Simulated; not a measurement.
Isomers of CH$_{10}$BNSi$_{2}$, relaxed with PBE0-D4/def2-TZVP; electronic energies, one conformer each and not always the lowest. Functionals use def2-TZVPP; CBS adds triple-zeta CCSD(T) − MP2 to the MP2 limit of def2-TZVPP and def2-QZVPP.

Task: Order them by energy at frozen-core CCSD(T)/CBS, lowest first. (An estimate is asked.)
A. `CN([SiH3])B[SiH3]`
B. `CBN([SiH3])[SiH3]`
C. `BN(C)[SiH2][SiH3]`
D. `BN([SiH3])[SiH2]C`

Result: D (0.0 kcal/mol), B (1.9 kcal/mol), C (29.2 kcal/mol), A (34.3 kcal/mol).

Task: How do B3LYP-D4, MP2/CBS(def2), B2PLYP, ωB97M-V place them (kcal/mol, against `BN([SiH3])[SiH2]C`)? (Best estimate.)

Result: Computed: 
```csv
isomer,B3LYP-D4,MP2/CBS(def2),B2PLYP,ωB97M-V
`CN([SiH3])B[SiH3]`,33.0,37.0,34.2,34.8
`CBN([SiH3])[SiH3]`,1.6,2.2,1.7,1.9
`BN(C)[SiH2][SiH3]`,27.7,31.9,29.0,29.8
```

B3LYP here is the variant with VWN-RPA as its local correlation; programs differ in this.

Wall times of runs on species here: PBE0-D4/def2-TZVP vibrational analysis (3 runs), 90 s to 4.5 min each. They ran on 2 to 4 threads of AMD EPYC 7R13 or Arm Neoverse V1, plus one NVIDIA H100 GPU for 2 of the runs. Shared hosts and GPUs; development build.
